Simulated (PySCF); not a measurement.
This PySCF input asks for the NMR shieldings of SMILES [GeH3][SiH2]C1CCCC1, C5H14GeSi; the geometry comes from GFN2-xTB.

```python
import basis_set_exchange as bse
import numpy as np
from pyscf import gto, dft
from pyscf.prop import nmr

atoms = """
Ge    3.143317    0.980619   -0.617474
Si    1.755470   -0.797501   -0.007070
C    -0.063963   -0.350971   -0.317851
C    -0.535087    0.893197    0.435499
C    -2.066412    0.822718    0.370137
C    -2.409328   -0.665761    0.161297
C    -1.065391   -1.403736    0.151638
H     4.599805    0.749283   -0.344335
H     3.136109    1.359004   -2.070315
H     2.880946    2.291276    0.065196
H     1.928933   -1.102931    1.419231
H     2.091588   -2.004029   -0.773435
H    -0.226055   -0.181490   -1.388584
H    -0.206050    0.838792    1.475774
H    -0.143539    1.815671    0.003683
H    -2.436123    1.415717   -0.466727
H    -2.519420    1.218167    1.278696
H    -3.066646   -1.043870    0.943412
H    -2.917833   -0.804919   -0.793450
H    -0.808949   -1.728778    1.161576
H    -1.080293   -2.283516   -0.490437
"""
names = dict.fromkeys(["Ge", "Si", "C", "H"], "pcSseg-1")
basis = {el: gto.basis.parse(bse.get_basis(n, elements=[el], fmt="nwchem")) for el, n in names.items()}
mol = gto.M(atom=atoms, basis=basis, charge=0, verbose=0)
mf = dft.RKS(mol, xc="PBE0")
mf.grids.level = 2
mf.grids.alignment = dft.numint.BLKSIZE   # the property module wants whole blocks of grid points
mf.conv_tol = 1e-9
mf.kernel()

calc = nmr.RKS(mf)   # GIAO
C = mf.mo_coeff
Co = C[:, mf.mo_occ > 0]
resp = mf.gen_response(singlet=True, hermi=2)
def vind(x):   # induced exchange potential for any number of trial vectors
    d = np.einsum("pi,xij,qj->xpq", C, 2 * x.reshape(-1, C.shape[1], Co.shape[1]), Co, optimize=True)
    return np.einsum("xpq,pi,qj->xij", resp(d - d.transpose(0, 2, 1)), C, Co, optimize=True).ravel()
mo1, _ = nmr.rhf.solve_mo1(calc, with_cphf=vind)
sigma = calc.kernel(mo1)
for i, s in enumerate(sigma):   # ppm
    print("%2d %-2s %9.2f" % (i, mol.atom_pure_symbol(i), np.trace(s) / 3))
```

Problem. Give the expected output.

Solution. 
```
 0 Ge   1717.39
 1 Si    412.66
 2 C     160.08
 3 C     151.36
 4 C     159.35
 5 C     158.43
 6 C     150.15
 7 H      28.72
 8 H      28.68
 9 H      28.62
10 H      27.99
11 H      27.53
12 H      30.92
13 H      30.57
14 H      29.77
15 H      30.01
16 H      29.87
17 H      29.82
18 H      29.99
19 H      30.51
20 H      29.72
```

These numbers come from an equivalent density-fitted implementation of the same equations, which agrees with the script to about 0.01 ppm for H and up to a few tenths of a ppm for heavy atoms, so last digits may differ.

Relativistic effects, spin–orbit coupling among them, are left out; they matter for Ge and for the light atoms bonded to it.

Size and cost of the density-fitted run: 220 basis functions, 2.2 min wall time on 1 thread of an Intel Xeon, shared host; peak memory 0.94 GiB.
